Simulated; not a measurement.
Computed with an electronic-structure code on PBE0-D4/def2-TZVP structures; ΔE is electronic, products minus reactants. CCSD(T)/CBS is the MP2 limit (def2-TZVPP, def2-QZVPP) plus CCSD(T) − MP2 in def2-TZVPP, frozen cores. This one scheme is used for every species. DFT in def2-TZVPP. B3LYP here is the variant with VWN-RPA as its local correlation; programs differ in this. For Ge outer-core shells are correlated without core-valence functions, which leaves a few kJ/mol of doubt a bond. Scalar relativity is left out up to krypton. One conformer a species, not always the lowest.

Reaction (hydrogenolysis of a C–N bond): `N[C](F)(F)[GeH3]` + H₂ → `F[CH](F)[GeH3]` + NH₃

| level | ΔE (kJ/mol) | difference from CCSD(T)/CBS |
| --- | --- | --- |
| PBE-D4 | -41.7 | 8.1 |
| r2SCAN-D4 | -39.8 | 10.0 |
| PBE0-D4 | -46.1 | 3.7 |
| B3LYP-D4 | -48.1 | 1.7 |
| ωB97X-V | -45.7 | 4.1 |
| ωB97M-V | -45.8 | 4.0 |
| B2PLYP | -52.9 | -3.1 |
| PBE | -46.9 | 2.9 |
| r2SCAN | -41.2 | 8.6 |
| PBE0 | -50.5 | -0.7 |
| B3LYP | -56.4 | -6.6 |
| HF/def2-TZVPP | -66.3 | -16.5 |
| MP2/def2-TZVPP | -46.9 | 2.9 |
| SCS-MP2/def2-TZVPP | -51.7 | -1.9 |
| CCSD/def2-TZVPP | -54.2 | -4.4 |
| CCSD(T)/def2-TZVPP | -49.3 | 0.5 |
| HF/def2-QZVPP | -67.0 | -17.2 |
| MP2/def2-QZVPP | -47.4 | 2.4 |
| SCS-MP2/def2-QZVPP | -52.4 | -2.6 |
| HF/CBS(def2) | -67.1 | -17.3 |
| MP2/CBS(def2) | -47.4 | 2.4 |
| CCSD/CBS(def2) | -54.7 | -4.9 |
| CCSD(T)/CBS | -49.8 | 0 |

Largest T1 diagnostic among the species: 0.012.

From PBE to PBE0 (25 % exact exchange), in def2-TZVPP and without D4, ΔE moves by −3.6 kJ/mol. The D4 term adds +8.4 kJ/mol with B3LYP and +4.4 kJ/mol with PBE0; it sums over pairs of atoms, weighted by their polarisabilities, and B3LYP, whose exchange is more repulsive, gets the larger term.

CCSD(T)/CBS has its own doubt, a few kJ/mol and more with outer-core shells, so smaller differences from it don't rank the levels.

Wall-clock times of runs on species here (2 to 10 atoms): B97M-V/def2-TZVPP single point (3 runs), 0.15 to 12 s each on 2 threads; r2SCAN-D4/def2-TZVPP single point (4 runs), 0.2 to 6 s each on 2 to 4 threads; wB97M-V/def2-TZVPP single point (4 runs), 0.15 to 13 s each on 2 to 4 threads; CCSD(T)/def2-TZVPP single point (4 runs), 0.1 s to 4 min each on 2 to 4 threads. They ran on various AMD EPYC and Arm Neoverse processors (where recorded). Some hosts were shared, so the times are rough. The program was a development build.
